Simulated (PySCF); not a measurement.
## Electric field gradients and quadrupole coupling constants

Compound: C₆H₆FN.
Cartesian coordinates in Å at the GFN2-xTB level; atoms count from 1:
```xyz
14
C6H6FN angstrom
F      2.789    0.975    0.127
C      2.187   -0.231   -0.119
C      0.688   -0.139   -0.053
C      0.030    1.056    0.211
C     -1.355    1.049    0.253
C     -2.026   -0.143    0.036
C     -1.272   -1.279   -0.220
N      0.047   -1.282   -0.265
H      2.504   -0.559   -1.115
H      2.559   -0.941    0.627
H      0.593    1.961    0.378
H     -1.898    1.961    0.453
H     -3.103   -0.190    0.064
H     -1.742   -2.238   -0.399
```

Field gradients from the B3LYP/pcJ-1 density (PySCF, non-relativistic), principal values in atomic units, ordered |Vxx| ≤ |Vyy| ≤ |Vzz|:

```
atom     Vxx     Vyy      Vzz
  N8  0.3830  0.7250  -1.1080
```

Q: Find the asymmetry η = (Vxx − Vyy)/Vzz and the couplings χ = eQV/h (234.96 MHz × Q in barn × V in au), with Q(14N) = 0.02044 b.

A: 
```json
{"atom": "N8", "environment": "pyridine-type nitrogen", "nucleus": "14N", "η": "0.31", "χzz (MHz)": "-5.32", "χxx (MHz)": "1.84", "χyy (MHz)": "3.48"}
```

The tensor is traceless: Vxx + Vyy + Vzz = 0.

Q: What is Vzz at N8 in SI units (1 au = 9.71736 × 10²¹ V/m²)?

A: -1.1080 au = -10.766 × 10²¹ V/m².

Q: And the gradient at the other heavy atoms, for which no coupling is worked out here?

A: 
```
atom                          environment  Vzz (au)     η
  F1                       alkyl fluorine     3.002  0.06
  C2                       sp3 C–F carbon     0.542  0.14
  C3          substituted aromatic carbon     0.301  0.34
  C4                   aromatic CH carbon     0.296  0.06
  C5                   aromatic CH carbon     0.380  0.18
  C6                   aromatic CH carbon     0.291  0.23
  C7  aromatic CH next to a ring nitrogen     0.323  0.44
```

Q: What couplings would deuterons (Q(2H) = 0.00286 b) have in place of the hydrogens, at this geometry?

A: 
| atom | bonded to | bond length (Å) | Vzz (au) | η | χzz (kHz) |
| --- | --- | --- | --- | --- | --- |
| H9 | C2 | 1.096 | 0.2773 | 0.07 | 186 |
| H10 | C2 | 1.095 | 0.2777 | 0.07 | 187 |
| H11 | C4 | 1.078 | 0.3149 | 0.06 | 212 |
| H12 | C5 | 1.080 | 0.3142 | 0.06 | 211 |
| H13 | C6 | 1.079 | 0.3187 | 0.07 | 214 |
| H14 | C7 | 1.082 | 0.3089 | 0.07 | 208 |

Geometry: GFN2-xTB, one conformer, isolated molecule. GFN2-xTB bond lengths can be off by several hundredths of an ångström, more for odd bonds, and the gradients follow them. The basis is small and wasn't made for field gradients, so the couplings can be 20 % off.

The run behind these numbers computed spin–spin couplings as well. Hardware: an x86-64 server with one thread, shared host. Cost: 1.8 min.
